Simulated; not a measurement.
Reaction (redistribution): `B[SiH](C)CC` + `FB1CC1` → `CC[SiH](C)F` + `BB1CC1`

Calculated with an electronic-structure code (gas phase, PBE0-D4/def2-TZVP geometries, no zero-point term in ΔE). CBS: MP2 limit from def2 TZ/QZ plus the TZ coupled-cluster correction, frozen cores. DFT in def2-TZVPP. Each species was taken in one conformer, which may not be the lowest.

Question: Is it downhill or uphill in electronic energy at CCSD(T)/CBS, and by how much? (An estimate is asked.)

Answer: the program gave: Downhill: ΔE = -19.2 kcal/mol.

Question: What do these levels give: ωB97M-V, PBE, SCS-MP2/def2-TZVPP, MP2/def2-QZVPP, MP2/CBS(def2), CCSD/CBS(def2)? (Estimate.)

Answer: Computed: ωB97M-V -19.1, PBE -19.4, SCS-MP2/def2-TZVPP -18.5, MP2/def2-QZVPP -19.9, MP2/CBS(def2) -20.4, CCSD/CBS(def2) -19.2 kcal/mol.

Largest T1 diagnostic among the species: 0.014.

Wall times of runs on species here: PBE0-D4/def2-TZVP vibrational analysis (3 runs), 75 s to 1.7 min each. They ran on 2 to 4 threads of various AMD EPYC and Arm Neoverse processors. Shared hosts; development build.
